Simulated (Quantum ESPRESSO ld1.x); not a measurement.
Values are calculated unless marked as measured or tabulated.
Ru2+, 42 electrons, occupied as [Ar] 3d10 4s1.5 4p6 4d6 4f0.5 (fractional occupations, a model configuration). Code: ld1.x of Quantum ESPRESSO 7.5. Model: Dirac Kohn-Sham, RPBE, spin-unpolarised, spherical densities, point nucleus; open shells are shared between the two j in proportion to 2j + 1.

Unscreened Slater integrals over Kohn-Sham orbitals (hartree). Large and small components are both included. Empty in this configuration: 5s1/2.

integral,value
"F0(4f7/2,4f7/2)",0.15056
"F2(4f7/2,4f7/2)",0.079115
"F4(4f7/2,4f7/2)",0.051692
"F6(4f7/2,4f7/2)",0.037879
"F0(4f7/2,4f5/2)",0.15057
"F2(4f7/2,4f5/2)",0.079116
"F4(4f7/2,4f5/2)",0.051692
"G2(4f7/2,4f5/2)",0.079114
"G4(4f7/2,4f5/2)",0.051690
"G6(4f7/2,4f5/2)",0.037877
"F0(4f7/2,4d5/2)",0.19488
"F2(4f7/2,4d5/2)",0.029785
"F4(4f7/2,4d5/2)",0.011405
"G1(4f7/2,4d5/2)",0.016108
"G3(4f7/2,4d5/2)",0.0091014
"G5(4f7/2,4d5/2)",0.0061890
"F0(4f7/2,4d3/2)",0.19493
"F2(4f7/2,4d3/2)",0.029379
"G3(4f7/2,4d3/2)",0.0088842
"G5(4f7/2,4d3/2)",0.0060409
"F0(4f7/2,5s1/2)",0.18873
"G3(4f7/2,5s1/2)",0.032384
"F0(4f5/2,4f5/2)",0.15058
"F2(4f5/2,4f5/2)",0.079117
"F4(4f5/2,4f5/2)",0.051692
"F0(4f5/2,4d5/2)",0.19492
"F2(4f5/2,4d5/2)",0.029805
"F4(4f5/2,4d5/2)",0.011417
"G1(4f5/2,4d5/2)",0.016129
"G3(4f5/2,4d5/2)",0.0091128
"G5(4f5/2,4d5/2)",0.0061966
"F0(4f5/2,4d3/2)",0.19497
"F2(4f5/2,4d3/2)",0.029399
"G1(4f5/2,4d3/2)",0.015752
"G3(4f5/2,4d3/2)",0.0088982
"F0(4f5/2,5s1/2)",0.18876
"G3(4f5/2,5s1/2)",0.032400
"F0(4d5/2,4d5/2)",0.61649
"F2(4d5/2,4d5/2)",0.30927
"F4(4d5/2,4d5/2)",0.20241
"F0(4d5/2,4d3/2)",0.61936
"F2(4d5/2,4d3/2)",0.31070
"G2(4d5/2,4d3/2)",0.31058
"G4(4d5/2,4d3/2)",0.20328
"F0(4d5/2,5s1/2)",0.40337
"G2(4d5/2,5s1/2)",0.074492
"F0(4d3/2,4d3/2)",0.62227
"F2(4d3/2,4d3/2)",0.31218
"F0(4d3/2,5s1/2)",0.40405
"G2(4d3/2,5s1/2)",0.072837
"F0(5s1/2,5s1/2)",0.33667

The calculation behind this took 0.83 s of wall time on one thread of Intel Xeon at 2.6 GHz. The host was shared, so the time is rough.
